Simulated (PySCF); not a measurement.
# Ra(OCH3)2 at several levels of theory

Computed with PySCF 2.14.0 (density fitting, no spin-orbit coupling) at the geometry relaxed with PBE0:

```xyz
11
Ra(OCH3)2 (singlet)
Ra   -0.1944    1.8776    0.0000
O    -0.0340    0.5769    1.9598
C     0.0502   -0.4159    2.8981
H    -0.9448   -0.8020    3.2228
H     0.6161   -1.3112    2.5503
H     0.5571   -0.0883    3.8356
O    -0.0340    0.5769   -1.9598
C     0.0502   -0.4159   -2.8981
H    -0.9448   -0.8020   -3.2228
H     0.5571   -0.0883   -3.8356
H     0.6161   -1.3112   -2.5503
```

```csv
level,basis,state,HOMO (eV),gap (eV),charge on Ra1 (e),dipole about the centre of mass (D),largest force component (eV/Å)
PBE0,"Ra CRENBL with ECP78, O def2-SVP, C def2-SVP, H def2-SVP",singlet,-5.60,4.17,1.19,6.27,0.02
BLYP,the same,singlet,-4.10,2.15,1.02,5.80,0.56
r2SCAN,the same,singlet,-4.42,3.02,1.17,6.19,0.19
B3LYP,the same,singlet,-5.36,3.69,1.14,6.20,0.31
wB97X,the same,singlet,-7.91,8.00,1.22,6.59,0.19
PBE0,"Ra cc-pVDZ-X2C, O x2c-SVPall, C x2c-SVPall, H x2c-SVPall",singlet,-5.67,4.18,1.09,6.27,0.20
```

Charges are Mulliken's, which hang on the basis. The relaxation used the grid (50, 194), these runs (75, 302) or, all-electron (x2c bases, spin-free X2C Hamiltonian), (99, 590).

What does PBE0 with Ra CRENBL with ECP78, O def2-TZVP, C def2-TZVP, H def2-TZVP give here?

state singlet, HOMO (eV) -5.81, gap (eV) 4.36, charge on Ra1 (e) 1.43, dipole about the centre of mass (D) 6.70, largest force component (eV/Å) 0.49. Time: 16 s on 2 threads of Arm Neoverse V2, with other jobs on the host, from free ions and atoms.

In the first row's basis the gap widens with exact exchange: 2.1 to 3.0 eV for BLYP, r2SCAN (none); 3.7 to 4.2 eV for B3LYP, PBE0 (a fixed share); 8.0 eV for wB97X (rising or full at long range).

No frequency check is given that shows the relaxed geometry to be a minimum, and it was reached by following one of several unstable modes of a saddle point.
